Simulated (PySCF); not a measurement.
Computed properties of C3H12Si3, SMILES [SiH3][SiH2][SiH]1CCC1

C3H12Si3, SMILES [SiH3][SiH2][SiH]1CCC1. Coordinates come from a PBE0-D3(BJ)/def2-SVP optimisation. The structure was generated by enumeration, and PubChem lists no compound with its InChIKey, so it may never have been made. One conformer was computed; it need not be the lowest. All values are computed for the isolated molecule unless a solvent is named; none is compared with measurement here.

**Structure.** The optimised structure has Cs symmetry. All 48 harmonic modes at PBE0-D3(BJ)/def2-SVP (PySCF) are real, so it is a minimum. With heavy atoms numbered as in [SiH3:1][SiH2:2][SiH:3]1[CH2:4][CH2:5][CH2:6]1, the shortest bond between them is C4–C5 at 1.552 Å and the longest Si1–Si2 at 2.345 Å.

**Vibrations.** The strongest infrared lines (harmonic, unscaled, degenerate partners summed) lie at 867 cm⁻¹ (209 km/mol, H 89 %, Si 9 %), 704 cm⁻¹ (202 km/mol, H 80 %, Si 12 %), 2201 cm⁻¹ (180 km/mol, H 97 %). The softest mode is at 40 cm⁻¹ and the zero-point energy is 83.8 kcal/mol.

**Electronic structure.** HF/def2-TZVP (PySCF) places the frontier levels at -9.95 and 2.90 eV, a gap of 12.85 eV, and gives a dipole moment of 0.63 D. PBE/def2-TZVP (PySCF) at the same geometry gives -6.34 and -0.99 eV, so its gap is 7.50 eV narrower. An orbital gap is neither the optical nor the fundamental gap.

**Excitations.** TDA-M06-2X/def2-SVPD (PySCF) has S1 at 6.18 eV (201 nm, f = 0.014, weak); the most intense of the 6 singlets computed lies at 6.55 eV (f = 0.10). T1 (TDA) is at 5.69 eV, 0.49 eV under S1. TDA-PBE/def2-SVPD (PySCF) puts S1 at 5.72 eV. No vertical singlet excitation falls in the visible range (under 3.1 eV).

**NMR.** GIAO shifts at KT2/pcSseg-1 (PySCF) (non-relativistic, atoms alike by connectivity averaged): ¹³C from 16.0 to 31.7 ppm against TMS; ¹H from 1.8 to 5.9 ppm against TMS; ²⁹Si from -118.6 to -15.7 ppm against TMS.

**Solvation.** SMD-ωB97X/6-31G* (PySCF) gives 3.9 kcal/mol in water, -1.5 kcal/mol in tetrahydrofuran, -2.5 kcal/mol in chloroform (1 M in both phases, gas-phase geometry); of these solvents chloroform holds the molecule best.
